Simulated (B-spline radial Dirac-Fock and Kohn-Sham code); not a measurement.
How the levels of francium move as electrons are removed

The computed values come from a radial atomic solver: Dirac-Fock (average of configuration) total-energy differences with a finite nucleus, the Breit interaction including its frequency dependence, and self-energy and vacuum-polarisation corrections. Each ion is free and in its tabulated ground configuration. Electron correlation is not included.

Reference: Fr, [Rn] 7s1, with 3s 4661.1 eV, 3p1/2 4328.7 eV, 3d5/2 3003.2 eV, 4p1/2 1015.8 eV, 5s 243.4 eV, Kα1 (K-L3) 86098.9 eV, Kβ1 (K-M3) 97460.7 eV, Lℓ (L3-M1) 10370.7 eV. Shifts from it, in eV (a dash: the subshell is empty, belongs to an open shell averaged over j, or its hole state is left out as unreliable):

```
  ion           configuration      3s   3p1/2   3d5/2   4p1/2      5s    Kα1    Kβ1     Lℓ
  Fr⁺  [Xe] 4f14 5d10 6s2 6p6       ?       ?       ?       ?       ?      ?      ?      ?
 Fr²⁺  [Xe] 4f14 5d10 6s2 6p5   +17.4   +17.4   +17.4   +17.4   +17.2  +0.12  +0.19  +0.06
 Fr³⁺  [Xe] 4f14 5d10 6s2 6p4   +29.9   +29.9   +29.9   +29.8   +29.4  +0.27  +0.41  +0.12
 Fr⁴⁺  [Xe] 4f14 5d10 6s2 6p3   +43.2   +43.1   +43.2   +42.9   +42.4  +0.44  +0.68  +0.21
 Fr⁵⁺  [Xe] 4f14 5d10 6s2 6p2   +57.2   +57.2   +57.2   +56.8   +56.0  +0.64  +1.01  +0.31
 Fr⁶⁺  [Xe] 4f14 5d10 6s2 6p1   +71.9   +71.9   +72.0   +71.4   +70.2  +0.88  +1.39  +0.44
 Fr⁷⁺      [Xe] 4f14 5d10 6s2   +87.3   +87.2   +87.3   +86.6   +84.9  +1.14  +1.83  +0.58
 Fr⁸⁺      [Xe] 4f14 5d10 6s1  +104.7  +104.8  +104.9  +104.0       –  +1.36  +2.20  +0.88
 Fr⁹⁺          [Xe] 4f14 5d10  +122.8  +122.9  +123.1  +121.9  +118.6  +1.78  +2.81  +1.10
Fr¹⁰⁺           [Xe] 4f14 5d9  +149.1  +149.3       –  +147.6  +142.0  +1.72  +3.27  +1.58
```

Question: Give the missing shifts for Fr⁺.

Answer: 3s +5.8, 3p1/2 +5.8, 3d5/2 +5.8, 4p1/2 +5.8, 5s +5.8, Kα1 +0.02, Kβ1 +0.02, Lℓ +0.01 (eV).

Over this range M1 (3s) moves by +149.1 eV and Kα1 by +1.7 eV: a line is a difference of two levels that shift in the same direction.
